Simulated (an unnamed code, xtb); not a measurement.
PBE against CCSD(T) for ammonium, multiplicity 1. Each level is taken at its own relaxed geometries (xtb for GFN-FF, GFN1-xTB, GFN2-xTB; the unnamed code for the rest; where no basis is named, def2-TZVP; correlated levels with the program's default frozen cores; DFT functionals carry a dispersion term only where D3 is named; B3LYP without a tag has the VWN-RPA local term).

The structure compared is the lowest at CCSD(T) among those that both levels reach and that pass the checks made (modes over 15 cm⁻¹, clear bonding, no singlet with degenerate open orbitals and, where defined, T1 under 0.022 for singlets or 0.03 for open shells and <S²> within 0.1 of the pure value). Its geometry at PBE:

```xyz
5

N      0.0000     0.0000     0.0000
H     -0.6900    -0.2950    -0.7086
H      0.0759     1.0293    -0.0014
H     -0.3053    -0.3212     0.9321
H      0.9194    -0.4131    -0.2222
```
Charge +1, spin multiplicity 1.

```tsv
quantity	GFN-FF	GFN1-xTB	GFN2-xTB	BLYP/6-31G*	B3LYP/6-31G*	HF	PBE	CCSD(T)
mean N–H bond (Å)	1.027	1.018	1.030	1.037	1.029	1.011	1.032	…
highest mode (cm⁻¹)	-	3450	3309	3383	3484	3674	3400	…
harmonic zero-point energy (kcal/mol)	-	29.85	28.55	30.45	31.29	32.98	30.26	…
```

### Question
Estimate the withheld CCSD(T) values from the levels shown.

### Answer

- mean N–H bond (Å), CCSD(T): 1.026
- highest mode (cm⁻¹), CCSD(T): 3477
- harmonic zero-point energy (kcal/mol), CCSD(T): 31.10

PBE − CCSD(T): mean N–H bond (Å) +0.006; highest mode (cm⁻¹) -77; harmonic zero-point energy (kcal/mol) -0.84.

A dash: that level gave no like point that passes the checks, or, for GFN-FF, its modes and saddle points are not compared.

The ab initio and DFT runs are restricted. Only some starts were tried; other isomers or loose complexes may lie lower. Modes are matched by rank, not by symmetry. 

CCSD(T) is a level with limits of its own, so these are differences from it and not errors. Differences are taken before rounding.
GFN-FF builds its bonding topology from the geometry at which each relaxation starts.
Bonds are judged by distance (1.2 times the sum of covalent radii, 1.32 for bridging hydrogen, 1.5 where pieces are held stiffly; atoms across a flat four-ring of two O, N, S or halogen bridges, and doubly bridged s-block atoms, are not joined).
